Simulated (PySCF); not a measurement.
OSr, singlet, geometry from GFN2-xTB (such geometries of metal compounds can be far from the true shape) (core potentials on Sr).

Input for PySCF:
```python
from pyscf import gto, scf, dft, solvent

mol = gto.M(
    atom='''
Sr   -0.000000   -0.000000   -0.347963
O     0.000000    0.000000    1.652826
''',
    basis='def2-tzvp',
    ecp={'Sr': 'def2-tzvp'},
    charge=0,
    spin=0,
    verbose=4,
)

mf = dft.RKS(mol)
mf.xc = 'pbe'
mf = mf.PCM()
mf.with_solvent.method = 'SS(V)PE'
mf.with_solvent.eps = 2.3741
mf.kernel()
```

Q: What does this run give for the total energy, number of basis functions?

A: 
| Item | Result |
|---|---|
| total energy | -105.8899 Eh |
| number of basis functions | 64 |
